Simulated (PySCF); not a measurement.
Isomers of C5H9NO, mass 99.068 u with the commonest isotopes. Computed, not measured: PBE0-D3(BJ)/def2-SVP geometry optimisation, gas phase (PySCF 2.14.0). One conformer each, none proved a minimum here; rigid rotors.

Question: Order these by dipole moment, smallest first.
A. `[CH3:1][O:2][C:3]1=[N:4][CH2:5][CH2:6][CH2:7]1` with C1–O2–C3–N4 -1°, C3–N4–C5–C6 15°, N4–C5–C6–C7 -23°, C5–C6–C7–C3 21°, O2–C3–C7–C6 167° (5-methoxy-3,4-dihydro-2H-pyrrole)
B. `[CH3:1][N:2]([CH3:3])/[CH:4]=[CH:5]/[CH:6]=[O:7]` with C4–C5–C6–O7 0°
C. `[H]/[N:7]=[CH:6]/[O:5][CH2:4][C:2](=[CH2:1])[CH3:3]` with C1–C2–C4–O5 -126°, C2–C4–O5–C6 -179°, C4–O5–C6–N7 0°

Answer: A (0.85 D), C (1.06 D), B (5.56 D).

Question: Order these by radius of gyration √(Σ m r²/M), largest first.
A. `[CH3:1][O:2][C:3]1=[N:4][CH2:5][CH2:6][CH2:7]1` with C1–O2–C3–N4 -1°, C3–N4–C5–C6 15°, N4–C5–C6–C7 -23°, C5–C6–C7–C3 21°, O2–C3–C7–C6 167° (5-methoxy-3,4-dihydro-2H-pyrrole)
B. `[H]/[N:7]=[CH:6]/[O:5][CH2:4][C:2](=[CH2:1])[CH3:3]` with C1–C2–C4–O5 -126°, C2–C4–O5–C6 -179°, C4–O5–C6–N7 0°
C. `[CH3:1][N:2]([CH3:3])/[CH:4]=[CH:5]/[CH:6]=[O:7]` with C4–C5–C6–O7 0°

Answer: C (2.133 Å), B (2.060 Å), A (1.814 Å).

Question: Order these by out-of-plane moment Σ m c² = (Ia + Ib − Ic)/2, largest first.
A. `[CH3:1][N:2]([CH3:3])/[CH:4]=[CH:5]/[CH:6]=[O:7]` with C4–C5–C6–O7 0°
B. `[H]/[N:7]=[CH:6]/[O:5][CH2:4][C:2](=[CH2:1])[CH3:3]` with C1–C2–C4–O5 -126°, C2–C4–O5–C6 -179°, C4–O5–C6–N7 0°
C. `[CH3:1][O:2][C:3]1=[N:4][CH2:5][CH2:6][CH2:7]1` with C1–O2–C3–N4 -1°, C3–N4–C5–C6 15°, N4–C5–C6–C7 -23°, C5–C6–C7–C3 21°, O2–C3–C7–C6 167°

Answer: B (16.23 u·Å²), C (7.44 u·Å²), A (3.38 u·Å²).

| SMILES | point group | Ia (u·Å²) | Ib (u·Å²) | Ic (u·Å²) | κ | μa (D) | μb (D) | μc (D) |
| --- | --- | --- | --- | --- | --- | --- | --- | --- |
| COC1=NCCC1 | C1 | 78.91 | 254.56 | 318.60 | -0.83 | 0.36 | 0.76 | 0.11 |
| CN(C)/C=C/C=O | – | 80.24 | 373.98 | 447.46 | -0.91 | 5.42 | 1.23 | 0.14 |
| [H]/N=C/OCC(=C)C | C1 | 78.75 | 357.90 | 404.20 | -0.94 | 0.46 | 0.88 | 0.37 |

Cost: 3 timed runs behind this (PBE0-D3(BJ)/def2-SVP geometry optimisation; inputs of 16 atoms) needed 47 to 91 s of wall time each, on one thread of Arm Neoverse V2 (where recorded). Some hosts were shared, so the times are rough.
